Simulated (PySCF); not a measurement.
Atom-mapped SMILES (the numbers label the heavy atoms): `[OH:1][c:2]1[cH:3][cH:4][cH:5][n:6][cH:7]1`. Each H is labelled by its parent atom.

PySCF 2.14.0 with density-fitted response routines calculation with J couplings at B3LYP/pcJ-1 (spin–dipole term only in couplings to heteroatoms), GFN2-xTB structure and PBE0/pcSseg-1 with gauge-including orbitals; no solvent, non-relativistic, a single conformation.

Question: List the cross peaks expected in HSQC, COSY and HMBC spectra.

Answer: 

HSQC (one-bond C–H):
```
          δH          δC  ¹J(C,H) (Hz)
8.51 (H(C5))  147.5 (C5)           185
8.36 (H(C7))  140.5 (C7)           177
7.45 (H(C3))  126.7 (C3)           168
7.39 (H(C4))  129.1 (C4)           168
```

COSY cross peaks (|J| ≥ 2 Hz):
```
          δH            δH  abs. J (Hz)  bonds
8.51 (H(C5))  7.39 (H(C4))          5.3      3
8.36 (H(C7))  7.45 (H(C3))          3.0      4
7.45 (H(C3))  7.39 (H(C4))          9.3      3
```

HMBC (two and three bonds, |J| ≥ 2.5 Hz):
```
          δH                                       δC [abs. J in Hz]
8.51 (H(C5))  140.5 (C7) [12.6], 129.1 (C4) [11.0], 126.7 (C3) [7.5]
8.36 (H(C7))   159.3 (C2) [6.1], 147.5 (C5) [10.9], 126.7 (C3) [4.1]
7.45 (H(C3))    159.3 (C2) [3.4], 147.5 (C5) [7.4], 140.5 (C7) [4.2]
7.39 (H(C4))                      159.3 (C2) [8.8], 147.5 (C5) [3.4]
```

Scale: ¹H (σref 31.72), ¹³C (σref 186.93) against TMS (reference shieldings calculated alike).

OH/NH shifts are gas-phase values; hydrogen bonding in solution moves them, usually downfield. Unscaled 3J(H,H) at this level run about 10 % above measured values. Shifts are as computed. Against solution values, carbons near 30 ppm lie about +3 ppm off and those near 130 ppm about +5 ppm. Of 1211 compounds with measured shifts, 218 miss one by over three times the rms of a fit or turn the order of signals round; such compounds aren't used in these exercises.

Wall-clock times with 12 atoms in the input: PBE0/pcSseg-1 NMR shielding, 16 s; B3LYP/pcJ-1 indirect spin-spin coupling, 37 s. They ran on one thread (processor not recorded). This isn't a like-for-like benchmark.
